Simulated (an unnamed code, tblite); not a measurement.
Forces on SiEt2(OEt)2 (C₈H₂₀O₂Si) at its PBE-D4/def2-SVP geometry. The state is a singlet with charge 0.

The xTB rows come from tblite. Single mean-field runs in def2-TZVP are fitted with def2-universal-jkfit.

GFN2-xTB (tblite), largest force 1.80 eV/Å:

```xyz
31
positions Å, forces eV/Å
Si   -0.196   -0.254    0.083    0.301    1.376   -1.113
C    -1.975   -0.769    0.432   -0.564   -0.304   -0.196
C    -2.679    0.014    1.552   -0.206    0.181    0.293
H    -1.991   -1.862    0.642   -0.119    0.670    0.017
H    -2.522   -0.641   -0.528    0.086   -0.040    0.662
H    -3.743   -0.282    1.655    0.612    0.114   -0.143
H    -2.196   -0.148    2.538   -0.218    0.018   -0.693
H    -2.645    1.103    1.351    0.029   -0.724    0.017
C     1.090   -0.940    1.290    0.571   -0.474    0.103
C     0.905   -0.506    2.752   -0.022    0.101    0.472
H     2.087   -0.621    0.911   -0.439   -0.151    0.410
H     1.092   -2.051    1.210    0.057    0.591    0.285
H     1.732   -0.862    3.400   -0.412    0.161   -0.456
H     0.862    0.599    2.844    0.050   -0.682   -0.191
H    -0.038   -0.902    3.181    0.572    0.177   -0.395
O    -0.205    1.424    0.121    0.587   -1.048   -0.270
C     0.922    2.235   -0.189    0.254   -0.256   -0.059
C     0.496    3.693   -0.225   -0.242    0.654   -0.017
H     1.726    2.092    0.574   -0.516    0.011   -0.313
H     1.354    1.933   -1.172   -0.329    0.112    0.486
H     1.357    4.352   -0.458   -0.491   -0.456    0.138
H    -0.285    3.850   -0.996    0.474   -0.137    0.468
H     0.075    4.000    0.754    0.255   -0.228   -0.581
O     0.259   -0.672   -1.489   -0.212   -0.307    0.920
C     0.416   -1.991   -1.986   -0.094   -0.286    0.279
C     0.784   -1.935   -3.460    0.169    0.097   -0.667
H     1.208   -2.537   -1.418   -0.363    0.423   -0.240
H    -0.527   -2.577   -1.855    0.416    0.433   -0.037
H     0.913   -2.955   -3.876   -0.095    0.607    0.320
H    -0.007   -1.416   -4.037    0.464   -0.306    0.382
H     1.731   -1.375   -3.601   -0.572   -0.329    0.119
```

r2SCAN-D4/def2-TZVP (unnamed code), largest force 0.93 eV/Å:

```
Si 0.222 0.575 -0.608
C 0.072 -0.275 -0.309
C -0.166 0.241 0.322
H -0.024 0.480 -0.065
H 0.212 -0.040 0.436
H 0.500 0.125 -0.066
H -0.223 0.066 -0.489
H -0.026 -0.529 0.086
C 0.139 -0.178 -0.333
C -0.071 0.121 0.417
H -0.419 -0.124 0.187
H -0.002 0.478 0.066
H -0.377 0.160 -0.323
H 0.026 -0.511 -0.061
H 0.452 0.169 -0.229
O 0.031 -0.926 -0.029
C 0.570 -0.049 -0.140
C -0.182 0.301 0.013
H -0.417 0.044 -0.316
H -0.244 0.133 0.442
H -0.385 -0.338 0.107
H 0.381 -0.087 0.357
H 0.211 -0.158 -0.457
O -0.242 0.236 0.844
C -0.025 -0.605 0.178
C 0.074 0.115 -0.318
H -0.342 0.316 -0.247
H 0.398 0.320 -0.060
H -0.068 0.468 0.229
H 0.364 -0.254 0.282
H -0.441 -0.272 0.082
```

CAM-B3LYP-D4/def2-TZVP (unnamed code), largest force 1.06 eV/Å:

```
Si 0.175 0.700 -0.696
C 0.059 -0.307 -0.347
C -0.160 0.232 0.312
H -0.024 0.580 -0.073
H 0.263 -0.045 0.537
H 0.587 0.144 -0.081
H -0.257 0.072 -0.554
H -0.028 -0.608 0.100
C 0.171 -0.188 -0.356
C -0.072 0.121 0.413
H -0.520 -0.151 0.236
H -0.012 0.585 0.078
H -0.441 0.184 -0.384
H 0.035 -0.597 -0.065
H 0.517 0.201 -0.256
O 0.328 -0.999 -0.092
C 0.465 -0.085 -0.110
C -0.175 0.283 0.013
H -0.520 0.060 -0.403
H -0.306 0.163 0.557
H -0.437 -0.374 0.120
H 0.434 -0.099 0.410
H 0.241 -0.180 -0.525
O -0.273 -0.015 0.997
C -0.030 -0.515 0.185
C 0.070 0.114 -0.296
H -0.436 0.392 -0.313
H 0.510 0.402 -0.076
H -0.075 0.529 0.252
H 0.418 -0.289 0.323
H -0.506 -0.310 0.092
```

Wall-clock times with 31 atoms in the input: r2SCAN-D4/def2-TZVP single point in the unnamed code, 4 s on one NVIDIA H100 GPU, with 2 threads; CAM-B3LYP-D4/def2-TZVP single point in the unnamed code, 4.5 s on one NVIDIA H100 GPU, with 2 threads. They ran on 2 threads of AMD EPYC 7R13, plus one NVIDIA H100 GPU. Each time covers all that its run computed. The hosts and some GPUs were shared with other jobs. The unnamed code was a development build.
